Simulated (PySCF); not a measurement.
Ge(Cl)3(SH) (Cl3GeHS), SMILES [Cl][Ge]([SH])([Cl])[Cl]. Atoms are numbered in the order given.

```xyz
6

S      0.7580     2.0863     0.0000
Ge     0.0012     0.0081     0.0000
Cl     0.6543    -1.0982    -1.7316
Cl    -2.1449     0.1186     0.0000
Cl     0.6543    -1.0982     1.7316
H      2.0515     1.6823     0.0000
```
Charge 0, spin multiplicity 1.

Coordinates come from a B3LYP-D3(BJ)/def2-SVP optimisation. This is a generated structure with no PubChem entry under its InChIKey; it may be hypothetical. Other conformers were not sampled.

These are PBE0/def2-TZVP (PySCF) values and carry that method's errors.

ESP charges are fitted to the potential on shells at 1.4 to 2.0 van der Waals radii. Atomic charges (e):

| atom | ESP fit | meta-Löwdin | Mulliken | IAO | Löwdin |
|---|---|---|---|---|---|
| S1 | -0.11 | ___ | -0.28 | -0.23 | 0.12 |
| Ge2 | -0.07 | ___ | 0.86 | 0.92 | -0.59 |
| Cl3 | -0.03 | ___ | -0.26 | -0.27 | 0.13 |
| Cl4 | 0.03 | ___ | -0.25 | -0.27 | 0.14 |
| Cl5 | -0.03 | ___ | -0.26 | -0.27 | 0.13 |
| H6 | 0.22 | ___ | 0.19 | 0.12 | 0.07 |

Task: Complete the blanks. (The exact figures need the calculation; the answer reports its results.)

Result: 
- S1, meta-Löwdin: -0.22
- Ge2, meta-Löwdin: 0.88
- Cl3, meta-Löwdin: -0.26
- Cl4, meta-Löwdin: -0.26
- Cl5, meta-Löwdin: -0.26
- H6, meta-Löwdin: 0.13
